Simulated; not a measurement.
Reactions of `C=CC(=O)OCCCC`.

Isolated molecules relaxed with PBE0-D4/def2-TZVP; ΔE leaves out vibrations. CBS: MP2 limit from def2 TZ/QZ plus the TZ coupled-cluster correction, frozen cores. This one scheme is used for every species. DFT in def2-TZVPP. Elements past krypton have def2 core potentials. For Br, I outer-core shells are correlated without core-valence functions, which leaves a few kJ/mol of doubt a bond. Scalar relativity is left out up to krypton. Each species was taken in one conformer, which may not be the lowest.

```
                                                         reaction  ωB97M-V (kJ/mol)
`C=CC(=O)OCCCC` + `BN[SiH2]Cl` → `BN(CC)[SiH2]Cl` + `C=CC(=O)OCC`                24
                  `C=CC(=O)OCCCC` + HI → `CCCI` + methyl acrylate                12
 `C=CC(=O)OCCCC` + `[NH2][AlH2]` → `CC[NH][AlH2]` + `C=CC(=O)OCC`                33
                    `C=CC(=O)OCCCC` + CH₄ → `C=CC(C)=O` + `CCCCO`                68
                    `C=CC(=O)OCCCC` + H–F → `CCCCF` + `C=CC(=O)O`                 2
       `C=CC(=O)OCCCC` + `CCCCC` → `CCCC(CC)CC` + methyl acrylate                10
                   `C=CC(=O)OCCCC` + HBr → `CCCCBr` + `C=CC(=O)O`               -21
```

(1) Give the CCSD(T)/CBS values in the same order. (Best estimate.)

Largest T1 diagnostic: 0.015, for `C=CC(=O)O`.

Answers

(1) The calculation gave: 23, 4, 34, 61, 12, 9, -25 kJ/mol.

Wall times of runs on species here (2 to 26 atoms): PBE0-D4/def2-TZVPP single point (19 runs), 0.15 to 7.5 s each on 2 to 6 threads, plus one NVIDIA H100 GPU for 6 of the runs; PBE0-D4/def2-TZVP vibrational analysis (13 runs), 1.2 s to 3.7 min each on 2 to 4 threads, plus one NVIDIA H100 GPU for one of the runs. They ran on various AMD EPYC and Arm Neoverse processors (where recorded). Some hosts and some GPUs were shared, and the program was a development build.
